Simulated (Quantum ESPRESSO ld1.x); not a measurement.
The numbers below are computed, except where a source is named.
Task: The mean radii <r> (bohr) of the occupied orbitals of an atom or ion are listed with their occupations. Code: ld1.x of Quantum ESPRESSO 7.5. Model: scalar-relativistic Kohn-Sham, LDA (Slater exchange, Perdew-Wang correlation), spin-polarised, spherical densities, point nucleus.

orbital  occ.      <r>
1s up       1  0.01504
1s down     1  0.01504
2s up       1  0.06325
2s down     1  0.06325
2p up       3  0.05801
2p down     3  0.05801
3s up       1   0.1632
3s down     1   0.1632
3p up       3   0.1660
3p down     3   0.1660
3d up       5   0.1506
3d down     5   0.1506
4s up       1   0.3568
4s down     1   0.3568
4p up       3   0.3819
4p down     3   0.3819
4d up       5   0.3989
4d down     5   0.3989
4f up       7   0.4071
4f down     7   0.4069
5s up       1   0.7677
5s down     1   0.7670
5p up       3   0.8698
5p down     3   0.8676
5d up       5    1.071
5d down     5    1.060
6p up       3    2.117
5f up       2    2.223

Name the element and its charge. Open shells, if any, are filled with parallel spins first.

Result: Z = 86, radon, charge +3: Rn3+ in [Xe] 4f14 5d10 6p3 5f2. The 1s radius gives Z: for a bare nucleus <r> = (2 gamma + 1)/(2Z) with gamma = sqrt(1 - (Z/c)^2), 0.01487 bohr for Z = 86, and screening makes it slightly larger (0.01504 here). The occupations add up to 83, and the charge is Z minus that.

The run behind this took 1.3 s of wall time on one thread (processor not recorded).
